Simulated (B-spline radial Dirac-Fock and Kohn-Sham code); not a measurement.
**How core holes in Tm decay**

System: atomic thulium, configuration [Xe] 4f13 6s1 6p1 (an excited configuration).

Calculated with a B-spline atomic structure program, using independent-particle rates on relativistic LDA orbitals of the hole state (multipoles up to L = 3, Coulomb Auger matrix elements, transition energies from Dirac-Fock).

Partial widths are in eV. Coster-Kronig decay leaves a hole in the same principal shell; its rates are the weakest part of the model, often 1.5 to 2.5 times too large and more for N holes. Holes without an open Auger channel, or with an unreliable SCF state, are not listed.

```tsv
hole	radiative	Auger	Coster-Kronig	total	fluorescence yield	lifetime (fs)
1s	27.9	1.47	0	29.3	0.950	0.0224
2s	0.578	1.81	2.97	5.36	0.108	0.123
2p1/2	0.979	2.69	0.640	4.31	0.227	0.153
2p3/2	0.891	3.31	0	4.20	0.212	0.157
3s	0.0194	0.848	17.8	18.7	0.00104	0.0352
3p1/2	0.0200	0.935	9.60	10.6	0.00189	0.0623
3p3/2	0.0206	1.09	9.48	10.6	0.00194	0.0621
3d3/2	0.0196	1.34	1.03	2.39	0.00821	0.275
3d5/2	0.0185	1.39	0	1.40	0.0132	0.469
4s	0.000563	0.0703	13.2	13.3	4.24e-05	0.0496
4p1/2	0.00108	0.0687	12.2	12.3	8.75e-05	0.0535
4p3/2	0.000713	0.0732	9.45	9.52	7.49e-05	0.0691
4d3/2	0.000854	0.0600	5.67	5.73	0.000149	0.115
4d5/2	0.000778	0.0678	5.53	5.59	0.000139	0.118
```
